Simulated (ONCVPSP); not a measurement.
# What one change does to a pseudopotential (Fr, ONCV)

* Element: Fr (Z = 87)
* Generator: ONCVPSP 4.0.1
* Type: optimised norm-conserving Vanderbilt (ONCV)
* Functional: PBE
* Relativity: scalar-relativistic
* Frozen core: [Xe] 4f14 5d10 6s2
* Valence charge: 7
* Reference configuration: 6p6 7s0.75 7p0.25
* Partial waves: 7s: rc 4.00 bohr, ncon 4, nbas 8, qcut 1.5 1/bohr, 2 projectors, debl 3.4 Ha; 6p+7p: rc 3.80 bohr, ncon 4, nbas 7, qcut 4.1 1/bohr, 2 projectors; d scattering state at 0.05 Ha: rc 4.00 bohr, ncon 4, nbas 9, qcut 2 1/bohr, 3 projectors, debl 1.7 Ha; f scattering state at 0.2 Ha: rc 3.80 bohr, ncon 5, nbas 10, qcut 3 1/bohr, local
* Local potential: the f channel
* Core correction: Teter function, fcfact 2.5, rcfact 1.8

All-electron outer shells of the reference configuration (PBE, scalar-relativistic, ld1.x):

| shell | level (eV) | outermost node (bohr) | outermost maximum (bohr) |
| --- | --- | --- | --- |
| 6s | -28.85 | 0.88 | 1.58 |
| 6p | -12.59 | 1.01 | 1.93 |
| 7s | -2.38 | 2.12 | 4.52 |
| 7p | -0.80 | 2.80 | 7.09 |

Change: fully relativistic.

Cutoffs: the cutoffs (Ha) at which the residual kinetic energy of the hardest occupied pseudo-wave falls to 1 and 0.1 mHa per electron; they do not see the model core or the augmentation charge, which bear on the density cutoff. Errors are all-electron minus pseudo energies relative to the spin-unpolarised reference configuration.

Q: What does the change do?

A: The potential gets harder (3.4 Ha and 4.3 Ha → 4.2 Ha and 5.2 Ha); both files keep a bound ghost (p, s); the errors of the 4 common tests hardly move.

| quantity | base | changed |
| --- | --- | --- |
| cutoff, loose | 3.4 Ha | 4.2 Ha |
| cutoff, tight | 4.3 Ha | 5.2 Ha |
| loose cutoff by channel | s 0.9 Ha, p 3.4 Ha | s 0.9 Ha, p 4.2 Ha |
| bound ghosts | s, p | s, p3/2, p1/2 |
| GHOST(+) flags under 300 eV | s at 86.8 eV, d at 127.0 eV | s at 86.7 eV, d5/2 at 126.8 eV |
| error for 6p6 7s1 7p0, meV [ΔE -0.39 eV] | -1.3 | -1.2 |
| error for 6p6 7s0 7p0, meV [ΔE 3.64 eV] | -22 | -23 |
| error for 6p6 7s0.5 7p0, meV [ΔE 1.14 eV] | -2.2 | -2.2 |
| error for 6p6 7s0 7p1, meV [ΔE 1.21 → 1.20 eV] | -12 | -12 |
| s: phases at 4.05 bohr within 0.05 rad from the reference energy up to (Ha; the scan ends near 5) | 1.0 | 1.0 |
| rms error of d²Exc/dni dnj with the model core, mHa | 1.38 | 2.29 |

Base: The cutoffs count occupied waves only; projector 2 of the s channel, the hardest unoccupied one, needs 18 Ha at the loose tolerance. Changed file: The cutoffs count occupied waves only; projector 2 of the s channel, the hardest unoccupied one, needs 18 Ha at the loose tolerance. A true bound ghost makes a file unfit for plane-wave use even where its test errors are small: the radial tests pick states by their node count and pass the ghost by.

Time and hardware: of two timed runs behind this, the shorter took 10 s of wall time and the longer 15 s, on one thread (processor not recorded).
